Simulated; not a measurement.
The numbers below are computed, except where a source is named.
Correlation energies from several functionals, in hartree. Species: Ti7+ [Ne] 3s2 3p3; Tc2+ [Kr] 4d5; Be3+ 1s1. Level of theory: non-relativistic Kohn-Sham, PBE, spin-polarised, spherical densities, point nucleus (a radial shooting solver on a logarithmic mesh with Libxc functionals). Every spin shell is full or empty, so the densities are truly spherical. Functionals are evaluated on that one density, not self-consistently.

| functional | Ti7+ | Tc2+ | Be3+ |
|---|---|---|---|
| PW92 | -1.3438 | -3.8597 | -0.037695 |
| VWN5 | -1.3506 | -3.8777 | -0.037627 |
| PZ | -1.3362 | -3.8516 | -0.037855 |
| PBEsol | -0.70034 | -2.3944 | -0.0086474 |
| LYP | -0.66168 | -2.0263 | 0 |
| P86 | -0.69566 | -2.3859 | 0.0048205 |
| PW91 | -0.66699 | -2.2844 | -0.0080322 |
| AM05 | -1.2208 | -3.5870 | -0.032907 |
| OP (B88) | -0.63319 | -1.9608 | 0 |
| revTPSS | -0.61168 | -2.1336 | 0 |
| Tao-Mo | -0.54811 | -2.0264 | 0 |

Run times: 3 timed runs behind this needed 0.1 to 0.28 s of wall time each, on one thread (processor not recorded).
